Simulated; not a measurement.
All-electron atom: Rf IV in [Xe] 4f14 5d10 5f14 6p6 7s1 6d2 (not the ground configuration). Calculated with a radial shooting solver on a logarithmic mesh with Libxc functionals: scalar-relativistic Kohn-Sham, PBE, spin-polarised, spherical densities, finite nucleus; open shells are filled with parallel spins first (spin-orbit coupling, left out, can overturn this in heavy ions); Fermi nuclear charge, rms radius 5.95 fm (estimated from 0.836 A^(1/3) + 0.57 fm).

X-ray form factor f0, the Fourier transform of the density (f0(0) = 101):

sin(theta)/lambda (1/angstrom)  f0 (electrons)
0.05                                   100.009
0.1                                     97.265
0.15                                    93.320
0.2                                     88.765
0.25                                    84.039
0.3                                     79.403
0.4                                     70.851
0.5                                     63.493
0.6                                     57.295
0.8                                     47.711
1                                       40.822
1.25                                    34.542
1.5                                     29.610
2                                       21.782

The calculation behind this took 0.35 s of wall time on one thread of AMD EPYC 7R43. The host was shared with other jobs, which can slow a run.
